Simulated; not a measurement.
Consider the formal exchange of groups at a B–C bond: `BC1C[SiH2]1` + `C1[SiH2][SiH2]1` → `BC1[SiH2][SiH2]1` + `C1C[SiH2]1`.

Isolated molecules relaxed with PBE0-D4/def2-TZVP; ΔE leaves out vibrations. CBS: MP2 limit from def2 TZ/QZ plus the TZ coupled-cluster correction, frozen cores. DFT in def2-TZVPP. B3LYP here is the variant with VWN-RPA as its local correlation; programs differ in this. HSE06 is defined as in plane-wave codes.

**Question.** Is it downhill or uphill in electronic energy at CCSD(T)/CBS, and by how much? (Best estimate.)

**Answer.** Computed: Uphill: ΔE = +1.3 kcal/mol.

**Question.** What do these levels give: B3LYP-D4, PBE, HSE06, CAM-B3LYP, MP2/def2-TZVPP, CCSD(T)/def2-TZVPP? (An estimate is asked.)

**Answer.** Computed: B3LYP-D4 1.3, PBE 2.5, HSE06 2.1, CAM-B3LYP 1.2, MP2/def2-TZVPP 1.5, CCSD(T)/def2-TZVPP 1.3 kcal/mol.

Largest T1 diagnostic among the species: 0.014.

In def2-TZVPP, CCSD(T) changes the Hartree–Fock value by +1.8 kcal/mol (the triples alone add +0.3 kcal/mol) and MP2 changes it by +2.0 kcal/mol. From BLYP to BHLYP (50 % exact exchange), in def2-TZVPP and without D4, ΔE moves by −0.9 kcal/mol. Leaving LDA and LC-ωPBE aside and taking each functional with its dispersion term where it has one, the values, not all of them listed here, spread over 1.7 kcal/mol, from BHLYP-D4 to PBE-D4.

Wall-clock times of runs on species here (9 to 11 atoms): PBE-D4/def2-TZVPP single point (4 runs), 2.3 to 3.9 s each; CCSD(T)/def2-TZVPP single point (4 runs), 25 s to 7.6 min each. They ran on 2 threads of various AMD EPYC, Arm Neoverse and Intel Xeon processors. The hosts were shared, so the times are rough. The program was a development build.
